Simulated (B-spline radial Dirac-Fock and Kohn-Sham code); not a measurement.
# Form factor and incoherent scattering function of Ba¹⁶⁺

System: the Ba¹⁶⁺ ion in the configuration [Kr] 4d4.

Input of the calculation (task.json; shells as n, l, electrons):

```json
{"items": [{
  "Z": 56,
  "q": 16,
  "cfg": [[1, 0, 2], [2, 0, 2], [2, 1, 6], [3, 0, 2], [3, 1, 6], [3, 2, 10], [4, 0, 2], [4, 1, 6], [4, 2, 4]],
  "A": 138,
  "rrms": 4.8378,
  "do": ["scatter"],
  "s": [0.0, 0.07, 0.09, 0.11, 0.13, 0.17, 0.21, 0.26, 0.33, 0.41, 0.51, 0.64, 0.8, 0.99, 1.24, 1.55, 1.93, 2.41, 3.02, 3.76, 4.7, 5.87, 7.33],
  "pz": [0, 0.1, 0.2, 0.3, 0.4, 0.5, 0.6, 0.8, 1.0, 1.2, 1.4, 1.6, 1.8, 2.0, 2.5, 3.0, 4.0, 5.0, 7.0, 10.0, 15.0, 20.0, 30.0, 40.0, 60.0, 100.0],
  "hv_scatter": [2000, 8047.8, 10000, 17479.3, 30000, 50000, 100000, 500000]
}]}
```

Command: `python xray_run.py task.json out`

These are calculated numbers from a radial atomic solver; the model is relativistic Hartree-Fock (Dirac-Fock) wave functions, averaged over the configuration. f₀ is the Fourier transform of the spherical electron density, S the Waller-Hartree incoherent function, and s = sin θ/λ. The electron scattering factor follows from the Mott-Bethe formula f_e = 0.023934 Å⁻¹·(Z − f₀)/s².

```
s (Å⁻¹)      f₀       S  f_e (Å)
      0  40.000   0.000        –
   0.07  39.715   0.260   79.544
   0.09  39.531   0.427   48.663
   0.11  39.303   0.632   33.026
   0.13  39.033   0.874   24.028
   0.17  38.374   1.454   14.597
   0.21  37.570   2.147   10.002
   0.26  36.390   3.133    6.943
   0.33  34.492   4.654    4.727
   0.41  32.112   6.466    3.401
   0.51  29.070   8.686    2.478
   0.64  25.395  11.357    1.788
    0.8  21.696  14.279    1.283
   0.99  18.497  17.244    0.916
   1.24  15.527  20.347    0.630
   1.55  12.592  23.299    0.432
   1.93   9.577  26.182    0.298
   2.41   7.004  29.031    0.202
   3.02   5.413  31.674    0.133
   3.76   4.458  33.898    0.087
    4.7   3.457  35.769    0.057
   5.87   2.422  37.162    0.037
   7.33   1.665  38.095    0.024
```

f₀ starts at the number of electrons, 40, and has fallen to half at s ≈ 0.90 Å⁻¹. The sum of ⟨r²⟩ over the electrons is 7.945 bohr². For an ion f_e diverges as s goes to zero, because of the net charge.
